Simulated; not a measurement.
Rg, configuration [Rn] 5f14 6d9 7s1 7d1 (a chosen configuration; the ground configuration is not known).

All-electron calculation, Dirac Kohn-Sham, PBE, spin-unpolarised, spherical densities, finite nucleus; open shells fill j = l - 1/2 first; Fermi nuclear charge, rms radius 6.05 fm (estimated from 0.836 A^(1/3) + 0.57 fm). Program: a radial shooting solver on a logarithmic mesh with Libxc functionals.

Energy parts (hartree):
part                        energy
total                  -46197.0792
kinetic                 65257.2465
electron-nucleus      -127283.4641
Hartree                 16519.2032
exchange-correlation     -690.0649

Orbitals (lengths in bohr, moments of r in powers of bohr; <r^-3> diverges for s and p1/2):
| orbital | occ. | eigenvalue (hartree) | <r^-3> | small-component weight |
|---|---|---|---|---|
| 1s1/2 | 2 | -6861.811 | - | 2.01e-01 |
| 2s1/2 | 2 | -1387.735 | - | 4.95e-02 |
| 2p1/2 | 2 | -1352.434 | - | 5.02e-02 |
| 2p3/2 | 4 | -973.9564 | 71560 | 3.81e-02 |
| 3s1/2 | 2 | -370.6891 | - | 1.74e-02 |
| 3p1/2 | 2 | -353.2103 | - | 1.75e-02 |
| 3p3/2 | 4 | -261.9374 | 19360 | 1.39e-02 |
| 3d3/2 | 4 | -234.2710 | 3507 | 1.38e-02 |
| 3d5/2 | 6 | -218.4884 | 2352 | 1.30e-02 |
| 4s1/2 | 2 | -105.2094 | - | 6.76e-03 |
| 4p1/2 | 2 | -96.63642 | - | 6.69e-03 |
| 4p3/2 | 4 | -70.74636 | 5652 | 5.30e-03 |
| 4d3/2 | 4 | -57.33705 | 999.4 | 5.07e-03 |
| 4d5/2 | 6 | -53.11272 | 646.1 | 4.79e-03 |
| 4f5/2 | 6 | -35.50405 | 175.2 | 4.43e-03 |
| 4f7/2 | 8 | -34.26663 | 158.9 | 4.31e-03 |
| 5s1/2 | 2 | -26.98696 | - | 2.54e-03 |
| 5p1/2 | 2 | -23.17134 | - | 2.43e-03 |
| 5p3/2 | 4 | -15.83075 | 1594 | 1.87e-03 |
| 5d3/2 | 4 | -10.25530 | 253.5 | 1.63e-03 |
| 5d5/2 | 6 | -9.21007 | 160.3 | 1.52e-03 |
| 5f5/2 | 6 | -2.67982 | 31.43 | 1.08e-03 |
| 5f7/2 | 8 | -2.46578 | 27.94 | 1.04e-03 |
| 6s1/2 | 2 | -4.85592 | - | 7.36e-04 |
| 6p1/2 | 2 | -3.50793 | - | 6.41e-04 |
| 6p3/2 | 4 | -2.03636 | 295.5 | 4.24e-04 |
| 6d3/2 | 4 | -0.54733 | 27.62 | 2.31e-04 |
| 6d5/2 | 5 | -0.43933 | 15.91 | 1.97e-04 |
| 7s1/2 | 1 | -0.51336 | - | 1.10e-04 |
| 7p1/2 | 0 | -0.25442 | - | 6.80e-05 |
| 7p3/2 | 0 | -0.14087 | 19.84 | 3.48e-05 |
| 7d3/2 | 1 | -0.02640 | 0.2315 | 3.44e-06 |
| 7d5/2 | 0 | -0.02542 | 0.1582 | 3.35e-06 |

The highest occupied level is 7d3/2 at -0.718 eV. The configuration is held as typed, so some empty levels lie below it. The electron density at the nucleus is 3.199e+07 e/bohr^3. The density falls to 0.001 e/bohr^3 at r = 4.14 bohr.

Cost: the calculation behind this took 0.33 s of wall time on one thread of Arm Neoverse N1. The host was shared, so the time is rough.
